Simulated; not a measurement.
Reactions of CH₇BGeO (`[BH2][GeH]([CH3])[OH]`).

Gas-phase electronic energies from the program, PBE0-D4/def2-TZVP geometries. CCSD(T)/CBS adds triple-zeta CCSD(T) − MP2 to the extrapolated MP2 energy (def2 sets, frozen cores). This one scheme is used for every species. Open shells (•) are unrestricted, without spin–orbit coupling. Elements past krypton have def2 core potentials. For Ge, Te outer-core shells are correlated without core-valence functions, which leaves a few kJ/mol of doubt a bond. Scalar relativity is left out up to krypton. One conformer a species, not always the lowest.

Problem. Order these by ΔE at CCSD(T)/CBS, lowest first. (Best estimate.)
A. `[BH2][GeH]([CH3])[OH]` + `CC(F)S` → `[BH2][GeH]([CH3])[F]` + `CC(O)S`
B. `[BH2][GeH]([CH3])[OH]` → `[CH3][GeH]` + `BO`
C. `[BH2][GeH]([CH3])[OH]` + H₂Te → `[CH3][GeH]([OH])[TeH]` + BH₃
D. `[BH2][GeH]([CH3])[OH]` → `B[O][GeH2][CH3]`
E. `[BH2][GeH]([CH3])[OH]` + `[CH3][Ge]([OH])([OH])[OH]` → `C[O][Ge]([CH3])([OH])[OH]` + `[BH2][GeH2][OH]`
F. `[BH2][GeH]([CH3])[OH]` → `[CH2]` (triplet) + `[BH2][GeH2][OH]`
G. `[BH2][GeH]([CH3])[OH]` → `[BH2]`• + `[CH3][GeH][OH]`•

Solution. D (-1.66 eV), C (-0.93 eV), A (-0.29 eV), B (+0.36 eV), E (+0.98 eV), G (+3.71 eV), F (+4.88 eV).

Largest T1 diagnostic: 0.014, for `BO`.

Wall-clock times of runs on species here: PBE0-D4/def2-TZVP vibrational analysis (11 runs), 1.5 s to 4.3 min each. They ran on 2 to 4 threads of various AMD EPYC, Arm Neoverse and Intel Xeon processors (where recorded). Some shared hosts; development build.
